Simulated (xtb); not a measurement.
H4F4Ga2N2, singlet, at a GFN2-xTB geometry (such geometries of metal compounds can be far from the true shape).

The xtb input:
```
$ xtb mol.xyz --gfn 1 --gbsa water --json

# file mol.xyz
12

Ga     1.37827249    -0.04472846    -0.00935984
Ga    -1.37827249     0.04472846     0.00935984
N      0.04647022     1.43608524    -0.01979236
H      0.06017003     2.03189541    -0.84967820
H      0.07205032     2.05415564     0.79336359
F      2.25330853    -0.05244563     1.48518667
F      2.23161052    -0.09310143    -1.51564374
N     -0.04647022    -1.43608524     0.01979236
H     -0.07205032    -2.05415564    -0.79336359
H     -0.06017003    -2.03189541     0.84967820
F     -2.23161052     0.09310143     1.51564374
F     -2.25330853     0.05244563    -1.48518667
```

Question: Predict the total energy from GFN1-xTB with GBSA(water) (xtb 6.7.1).

Answer: -32.035109 Ha

Question: What is the computed dipole moment (GFN1-xTB with GBSA(water))?

Answer: 0.00 D

Question: What partial charges in atom order does GFN1-xTB with GBSA(water) give?

Answer: Ga1 0.71, Ga2 0.71, N3 -0.46, H4 0.26, H5 0.26, F6 -0.39, F7 -0.39, N8 -0.46, H9 0.26, H10 0.26, F11 -0.39, F12 -0.39

Question: What is the computed HOMO-LUMO gap (GFN1-xTB with GBSA(water))?

Answer: 5.59 eV
